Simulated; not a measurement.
C$_{2}$H$_{10}$OSi, singlet: at the end structure of a reaction step.

in.yaml

```yaml
crystal:
  periodic: [false, false, false]
  atoms:
    - {symbol: Si, position_ang: [-0.543848, 0.479454, 0.475086]}
    - {symbol: H, position_ang: [3.096845, -0.958929, -0.680692]}
    - {symbol: C, position_ang: [-0.711538, -1.325719, 0.879239]}
    - {symbol: C, position_ang: [-0.675086, 0.794744, -1.359134]}
    - {symbol: H, position_ang: [-1.610609, 1.267658, 1.164664]}
    - {symbol: H, position_ang: [2.696960, -0.525636, -0.220447]}
    - {symbol: O, position_ang: [0.940130, 0.933113, 1.058277]}
    - {symbol: H, position_ang: [-1.679115, -1.710476, 0.546788]}
    - {symbol: H, position_ang: [-0.630658, -1.491909, 1.955630]}
    - {symbol: H, position_ang: [0.072975, -1.905458, 0.386167]}
    - {symbol: H, position_ang: [-1.655010, 0.486023, -1.734414]}
    - {symbol: H, position_ang: [-0.552451, 1.855769, -1.592688]}
    - {symbol: H, position_ang: [0.089819, 0.237249, -1.906123]}
    - {symbol: H, position_ang: [1.161585, 1.864118, 1.027747]}
basis:
  gaussian: {orbitals: def2-TZVPP}
hamiltonian: {xc: pbe}
correlation: {method: rpa}
```

Run by:

```bash
dft run in.yaml --threads 8 --pin off --events-out ev --progress --plain --max-ram 19148MiB
```

What the program printed:

```
Functional definition: PBE
  name "PBE"
  cite "Perdew, Burke & Ernzerhof, Phys. Rev. Lett. 77, 3865 (1996) doi:10.1103/PhysRevLett.77.3865"
  parent pbe
  parameter kappa = 0.804
  parameter beta = 0.06672455060314922
  exchange = pbe_x(kappa = kappa, mu = beta*pi^2/3)
  correlation = pbe_c(beta = beta)
1563 factors; integrals over basis functions are off by at most 1.1e-3 eV
mean field evaluation 1: about -12135.1469 eV, gradient 1.0e2 eV
mean field evaluation 2: about -12135.1337 eV, gradient 1.0e2 eV
mean field evaluation 4: about -12153.1070 eV, gradient 3.5e1 eV
mean field evaluation 8: about -12155.4119 eV, gradient 7.0e-1 eV
mean field evaluation 16: about -12155.4130 eV, gradient 1.1e-4 eV
mean field -12155.41301222 eV, -446.7031889644 hartree, gradient 5.6e-6 eV, S^2 0.000000; 0 other end points of the search recorded, 0 dependent functions left out
8 core orbitals not correlated: weight in the atoms' cores, before any rotation towards them, 1.000 or more for the frozen orbitals, at most 0.000 for the correlated occupied ones
reference -12120.70504601 eV, -445.4276947320 hartree; 14, 14 occupied and 253, 253 virtual orbitals, 1563 factors
Total energy: -12156.05241188 eV, -446.7266864684 hartree
```

The lines “mean field evaluation” count trial sets of orbitals through the whole run, from several starts and some on an approximate energy, so they need not fall steadily or lie above the final value.

Time: 2.8 s of wall clock on 8 CPU threads of an Arm Neoverse V2; the host was shared. Peak host memory: 0.68 GiB.
